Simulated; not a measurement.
Question: Predict a relaxed structure of [RuCp(CO)2]- (C7H5O2Ru⁻), charge -1, singlet, at r2SCAN-D4/def2-SVPD.

Answer: 
```xyz
15

Ru    0.077    0.384    0.747
C    -0.193    0.583   -1.507
C    -1.291   -0.209   -1.025
C    -0.743   -1.404   -0.479
C     0.684   -1.357   -0.637
C     1.030   -0.136   -1.290
H    -0.277    1.565   -1.973
H    -2.346    0.055   -1.069
H    -1.308   -2.209   -0.011
H     1.385   -2.125   -0.310
H     2.029    0.183   -1.579
C    -0.021    2.096    1.364
O    -0.087    3.212    1.744
C     0.418   -0.141    2.462
O     0.641   -0.497    3.566
```
The metal has 7 neighbours: C 2.28 Å, C 2.32 Å, C 2.32 Å, C 2.31 Å, C 2.31 Å, C 1.82 Å, C 1.83 Å. This is one stationary point.

In the def2 sets Ru takes a core potential; there is no spin–orbit coupling.

Time and hardware: the r2SCAN-D4/def2-SVPD relaxation behind this (15 atoms in its input) took 59 s on 4 threads of Arm Neoverse V1. The host was shared with other jobs. The program was a development build.
